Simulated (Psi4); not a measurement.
Approach curve of the dimer ClF ··· H2Se (SMILES FCl and [SeH2]), singlet. Monomers: optimised at B3LYP-D3(BJ) (def2-TZVP), held rigid. Orientation: a random orientation, not optimised. R is the distance of the centres of mass, along which the second monomer moves.

Geometry at R = 4.26 Å (first 2 atoms: monomer A):
```
5

F      0.8205     0.0000     0.0000
Cl    -0.8205     0.0000     0.0000
Se    -2.3640    -2.8138     2.3616
H     -3.1681    -2.1459     3.3957
H     -3.1216    -4.0625     2.5320
```

PBE/def2-TZVP, counterpoise-corrected (Psi4); PBE-D3(BJ)/def2-TZVP, counterpoise-corrected (Psi4); wB97M-V/def2-TZVP, counterpoise-corrected (Psi4).

Interaction energies in kJ/mol; the last columns give the difference from wB97M-V:

```tsv
R / Å	PBE/def2-TZVP	PBE-D3(BJ)/def2-TZVP	wB97M-V/def2-TZVP	PBE/def2-TZVP − wB97M-V/def2-TZVP	PBE-D3(BJ)/def2-TZVP − wB97M-V/def2-TZVP
3.67	0.89	-2.22	1.12	-0.23	-3.33
3.89	-1.14	-3.83	-1.62	0.48	-2.21
4.05	-1.68	-4.07	-2.33	0.65	-1.74
4.26	-1.81	-3.82	-2.48	0.67	-1.34
4.45	-1.67	-3.35	-2.27	0.60	-1.09
4.62	-1.46	-2.89	-1.99	0.53	-0.90
4.96	-1.03	-2.04	-1.44	0.41	-0.59
5.24	-0.73	-1.48	-1.08	0.35	-0.40
5.79	-0.36	-0.77	-0.62	0.27	-0.15
6.46	-0.16	-0.37	-0.33	0.17	-0.04
7.48	-0.07	-0.15	-0.15	0.08	-0.01
8.74	-0.04	-0.07	-0.07	0.03	0.00
```

PBE/def2-TZVP is furthest from wB97M-V/def2-TZVP at 4.26 (0.67 kJ/mol, above); its mean absolute difference over the points is 0.37 kJ/mol.

PBE-D3(BJ)/def2-TZVP is furthest from wB97M-V/def2-TZVP at 3.67 (-3.33 kJ/mol, below); its mean absolute difference over the points is 0.98 kJ/mol.
